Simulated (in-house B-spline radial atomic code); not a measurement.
Inner levels of roentgenium as electrons are removed. A shift is the extra binding of the orbital against the neutral atom ([Rn] 5f14 6d10 7s1). Computed with a radial B-spline atomic code at the basis-set limit: non-relativistic Hartree-Fock, average of the configuration, point nuclei.

For ions that NIST doesn't list, the configuration is carried over from the isoelectronic series.

This level leaves out relativity, spin-orbit splitting included, which matters for heavy ions.

| ion | configuration | shift of 2s (eV) | shift of 1s (eV) | shift of 2p (eV) | radius of 2s (bohr) | radius of 1s (bohr) | radius of 2p (bohr) | Σ<r²> (bohr²) | change of density at nucleus (bohr⁻³) |
| --- | --- | --- | --- | --- | --- | --- | --- | --- | --- |
| Rg84+ | [Ar] 3d9 | 6270.1 | 6444.31 | 6308.88 | 0.056323 | 0.013603 | 0.047417 | 0.29871 | -6579.88 |
| Rg85+ | [Ar] 3d8 | 6526.33 | 6718.84 | 6570.11 | 0.056286 | 0.013603 | 0.047383 | 0.28294 | -6255.7 |
| Rg86+ | [Ar] 3d7 | 6784.4 | 6995.66 | 6833.28 | 0.056248 | 0.013603 | 0.047348 | 0.26745 | -5927.87 |
| Rg87+ | [Ar] 3d6 | 7044.28 | 7274.77 | 7098.39 | 0.056209 | 0.013603 | 0.047313 | 0.25224 | -5596.39 |
| Rg88+ | [Ar] 3d5 | 7305.98 | 7556.17 | 7365.44 | 0.056171 | 0.013603 | 0.047277 | 0.2373 | -5261.22 |
| Rg89+ | [Ar] 3d4 | 7569.48 | 7839.86 | 7634.43 | 0.056131 | 0.013603 | 0.047241 | 0.22263 | -4922.41 |
| Rg90+ | [Ar] 3d3 | 7834.79 | 8125.84 | 7905.35 | 0.056091 | 0.013603 | 0.047204 | 0.20821 | -4579.91 |
| Rg91+ | [Ar] 3d2 | 8101.89 | 8414.1 | 8178.19 | 0.056051 | 0.013603 | 0.047167 | 0.19405 | -4233.77 |
| Rg92+ | [Ar] 3d1 | 8370.79 | 8704.66 | 8452.96 | 0.05601 | 0.013603 | 0.047129 | 0.18013 | -3883.93 |
| Rg93+ | [Ne] 3s2 3p6 | 8641.47 | 8997.5 | 8729.65 | 0.055968 | 0.013603 | 0.047091 | 0.16646 | -3530.43 |
| Rg94+ | [Ne] 3s2 3p5 | 8884.95 | 9285.14 | 8979.67 | 0.055929 | 0.013602 | 0.047085 | 0.14841 | -3159.78 |

Timing: 12 timed runs behind this took 0.02 to 0.13 s of wall time each (median 0.04 s), on one thread (processor not recorded).
